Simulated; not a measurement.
Isoelectronic series with 34 electrons, each ion in its NIST ground configuration. All-electron calculation, scalar-relativistic Kohn-Sham, PBE, spin-polarised, spherical densities, finite nucleus; open shells are filled with parallel spins first (spin-orbit coupling, left out, can overturn this in heavy ions); Fermi nuclear charge, rms radius of each element as measured or else 0.836 A^(1/3) + 0.57 fm. Program: a radial shooting solver on a logarithmic mesh with Libxc functionals. Total energies (hartree) and orbital eigenvalues (eV):

[
 {"ion": "Re41+", "configuration": "[Ar] 3d10 4s2 4p4", "E (hartree)": "-15612.6981", "4p down": "-2025.664", "4p up": "-2034.778", "4s down": "-2200.454", "4s up": "-2209.628"},
 {"ion": "Os42+", "configuration": "[Ar] 3d10 4s2 4p4", "E (hartree)": "-16101.7626", "4p down": "-2114.113", "4p up": "-2123.404", "4s down": "-2297.186", "4s up": "-2306.535"},
 {"ion": "Ir43+", "configuration": "[Ar] 3d10 4s2 4p4", "E (hartree)": "-16599.9150", "4p down": "-2204.500", "4p up": "-2213.967", "4s down": "-2396.242", "4s up": "-2405.766"},
 {"ion": "Pt44+", "configuration": "[Ar] 3d10 4s2 4p4", "E (hartree)": "-17107.1766", "4p down": "-2296.832", "4p up": "-2306.477", "4s down": "-2497.640", "4s up": "-2507.339"},
 {"ion": "Au45+", "configuration": "[Ar] 3d10 4s2 4p4", "E (hartree)": "-17623.7048", "4p down": "-2391.119", "4p up": "-2400.941", "4s down": "-2601.415", "4s up": "-2611.288"},
 {"ion": "Hg46+", "configuration": "[Ar] 3d10 4s2 4p4", "E (hartree)": "-18149.5728", "4p down": "-2487.368", "4p up": "-2497.368", "4s down": "-2707.589", "4s up": "-2717.637"},
 {"ion": "Tl47+", "configuration": "[Ar] 3d10 4s2 4p4", "E (hartree)": "-18684.9428", "4p down": "-2585.589", "4p up": "-2595.767", "4s down": "-2816.202", "4s up": "-2826.424"},
 {"ion": "Pb48+", "configuration": "[Ar] 3d10 4s2 4p4", "E (hartree)": "-19229.8907", "4p down": "-2685.790", "4p up": "-2696.147", "4s down": "-2927.277", "4s up": "-2937.674"},
 {"ion": "Bi49+", "configuration": "[Ar] 3d10 4s2 4p4", "E (hartree)": "-19784.5715", "4p down": "-2787.982", "4p up": "-2798.518", "4s down": "-3040.853", "4s up": "-3051.425"},
 {"ion": "Po50+", "configuration": "[Ar] 3d10 4s2 4p4", "E (hartree)": "-20349.0626", "4p down": "-2892.172", "4p up": "-2902.888", "4s down": "-3156.957", "4s up": "-3167.704"},
 {"ion": "At51+", "configuration": "[Ar] 3d10 4s2 4p4", "E (hartree)": "-20923.6821", "4p down": "-2998.371", "4p up": "-3009.267", "4s down": "-3275.651", "4s up": "-3286.572"},
 {"ion": "Rn52+", "configuration": "[Ar] 3d10 4s2 4p4", "E (hartree)": "-21508.0148", "4p down": "-3106.592", "4p up": "-3117.668", "4s down": "-3396.894", "4s up": "-3407.990"},
 {"ion": "Fr53+", "configuration": "[Ar] 3d10 4s2 4p4", "E (hartree)": "-22102.9658", "4p down": "-3216.839", "4p up": "-3228.097", "4s down": "-3520.832", "4s up": "-3532.102"},
 {"ion": "Ra54+", "configuration": "[Ar] 3d10 4s2 4p4", "E (hartree)": "-22708.2846", "4p down": "-3329.126", "4p up": "-3340.565", "4s down": "-3647.449", "4s up": "-3658.893"},
 {"ion": "Ac55+", "configuration": "[Ar] 3d10 4s2 4p4", "E (hartree)": "-23324.4402", "4p down": "-3443.461", "4p up": "-3455.083", "4s down": "-3776.834", "4s up": "-3788.451"},
 {"ion": "Th56+", "configuration": "[Ar] 3d10 4s2 4p4", "E (hartree)": "-23950.7872", "4p down": "-3559.860", "4p up": "-3571.665", "4s down": "-3908.912", "4s up": "-3920.703"},
 {"ion": "Pa57+", "configuration": "[Ar] 3d10 4s2 4p4", "E (hartree)": "-24588.7884", "4p down": "-3678.326", "4p up": "-3690.314", "4s down": "-4043.921", "4s up": "-4055.885"},
 {"ion": "U58+", "configuration": "[Ar] 3d10 4s2 4p4", "E (hartree)": "-25236.9051", "4p down": "-3798.882", "4p up": "-3811.054", "4s down": "-4181.652", "4s up": "-4193.789"},
 {"ion": "Np59+", "configuration": "[Ar] 3d10 4s2 4p4", "E (hartree)": "-25897.4989", "4p down": "-3921.523", "4p up": "-3933.880", "4s down": "-4322.485", "4s up": "-4334.794"},
 {"ion": "Pu60+", "configuration": "[Ar] 3d10 4s2 4p4", "E (hartree)": "-26568.2933", "4p down": "-4046.279", "4p up": "-4058.821", "4s down": "-4466.096", "4s up": "-4478.577"}
]

Time and hardware: 20 timed runs behind this needed 0.21 to 0.25 s of wall time each (median 0.23 s), on one thread (processor not recorded).
